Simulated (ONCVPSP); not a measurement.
# Building the ONCV potential for beryllium (PBE, scalar-relativistic).

```json
{
  "Element": "Be (Z = 4)",
  "Generator": "ONCVPSP 4.0.1",
  "Type": "optimised norm-conserving Vanderbilt (ONCV)",
  "Functional": "PBE",
  "Relativity": "scalar-relativistic",
  "Frozen core": "[He]",
  "Valence charge": "2",
  "Reference configuration": "2s1 (charge +1)",
  "Partial waves": "2s: rc 1.85 bohr, ncon 5, nbas 9, qcut 3 1/bohr, 2 projectors, debl 2.6 Ha; p scattering state at 0.39 Ha: rc 1.55 bohr, ncon 5, nbas 9, qcut 5.8 1/bohr, 2 projectors, debl 3 Ha; d scattering state at 0.21 Ha: rc 1.60 bohr, ncon 4, nbas 8, qcut 5.8 1/bohr, 2 projectors, debl 2.3 Ha",
  "Local potential": "polynomial inside 1.25 bohr (lpopt 4, dvloc0 0 Ha)",
  "Core correction": "Teter function, parameters optimised by the program"
}
```

In the p channel the program set the typed energies aside and used 0.050, 3.050 Ha.

Task: Estimate the cutoffs (Ha) at which the residual kinetic energy of the hardest occupied pseudo-wave falls to 1 and 0.1 mHa per electron.

Result: 11 Ha and 53 Ha.

Task: What does a ghost test show?

Result: No bound ghost flagged; no localised positive-energy state flagged.

Task: Tests: 2s2; 2s1.5; 2s1 2p1; 2s0 2p2. Which has the largest error in its energy relative to the reference configuration, and how large is it?

Result: 2s0 2p2, with +24 meV (all-electron minus pseudo) on -2.30 eV.

Cost: the ONCVPSP run behind this took 4.3 s on one thread (processor not recorded).
